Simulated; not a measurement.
Reactions of C2H3FSi (`C#C[SiH2]F`).

Gas-phase electronic energies from the program, PBE0-D4/def2-TZVP geometries. CCSD(T)/CBS is the MP2 limit (def2-TZVPP, def2-QZVPP) plus CCSD(T) − MP2 in def2-TZVPP, frozen cores. Small cases extrapolate CCSD(T) itself. DFT in def2-TZVPP. Open shells (•) are unrestricted, without spin–orbit coupling. Spin–orbit coupling would lower the free atoms: a little for F. For Ge outer-core shells are correlated without core-valence functions, so the limit isn't a true one: a few kJ/mol of doubt a bond, and 10 to 20 or more in all where bonds break to atoms. Scalar relativity is left out up to krypton. One conformer a species, not always the lowest.

```csv
reaction,r2SCAN-D4 (kJ/mol),PBE-D4 (kJ/mol),MP2/CBS(def2) (kJ/mol),CCSD(T)/CBS(def2) (kJ/mol)
`C#C[SiH2]F` + `NCS` → `C#CSCN` + `F[SiH3]`,36,29,46,52
`C#C[SiH2]F` + `COCN` → `C#C[SiH](F)OC` + CH₃NH₂,-156,-146,-167,-161
`C#C[SiH2]F` + GeH₄ → `F[SiH2][GeH3]` + acetylene,33,24,38,33
`C#C[SiH2]F` + `CB[SiH3]` → `F[SiH2]B[SiH3]` + `C#CC`,77,67,89,81
`C#C[SiH2]F` + `CBO` → `CBO[SiH2]F` + acetylene,-60,-50,-64,-65
`C#C[SiH2]F` + `CB(C)[SiH3]` → `CB(C)[SiH2]F` + `C#C[SiH3]`,6,5,6,6
`C#C[SiH2]F` + F• → `C#C[SiH]F`• + H–F,-185,-208,-193,-177
`C#C[SiH2]F` + `[CH3]`• → `C#C[SiH]F`• + CH₄,-62,-80,-49,-53
`C#C[SiH2]F` + `[AlH3]` → `C#C[SiH2][AlH2]` + H–F,125,103,132,126
`C#C[SiH2]F` + NH₃ → `C#CN` + `F[SiH3]`,92,84,108,105
```

Largest T1 diagnostic: 0.024, for `C#C[SiH]F`•.

Extrapolated directly: `C#C[SiH2]F` + NH₃ → `C#CN` + `F[SiH3]`.

Wall times of runs on species here (2 to 13 atoms): PBE-D4/def2-TZVPP single point (26 runs), 0.2 to 5.5 s each; PBE0-D4/def2-TZVP vibrational analysis (24 runs), 1.2 s to 4.4 min each. They ran on 2 to 4 threads of various AMD EPYC, Arm Neoverse and Intel Xeon processors (where recorded). Some hosts were shared, so the times are rough. The program was a development build.
